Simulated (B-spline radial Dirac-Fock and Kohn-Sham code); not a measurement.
Photoelectron lines of Rf²⁺ at 308 eV

System: the Rf²⁺ ion, configuration [Rn] 5f14 7s2 (predicted ground configuration).

These are calculated numbers from an atomic code on a B-spline grid; the model is Dirac-Hartree-Slater photoionisation with all multipoles and Dirac-Fock thresholds. The asymmetry parameter β is from the dipole term alone. Kinetic energies are from the vacuum level.

```csv
subshell,electrons,binding (eV),kinetic (eV),σ (kb),β
5d3/2,4,217.8,90.17,171,1.13
5d5/2,6,199.3,108.7,?,?
5f5/2,6,43.73,264.3,54.4,-0.90
5f7/2,8,40.84,267.2,87.4,-1.00
6s,2,107.1,200.9,25.4,-0.28
6p1/2,2,75.19,232.8,34.2,0.75
6p3/2,4,53.20,254.8,59.1,-0.28
7s,2,22.14,285.9,3.86,0.04
```

**Question.** What are σ and β for 5d5/2?

**Answer.** σ = 202 kb, the largest of all subshells and 32 % of the total, and β = 0.33.

Run: 12 s of CPU time on 1 thread of Neoverse-N1 (shared host), peak memory 0.48 GiB.
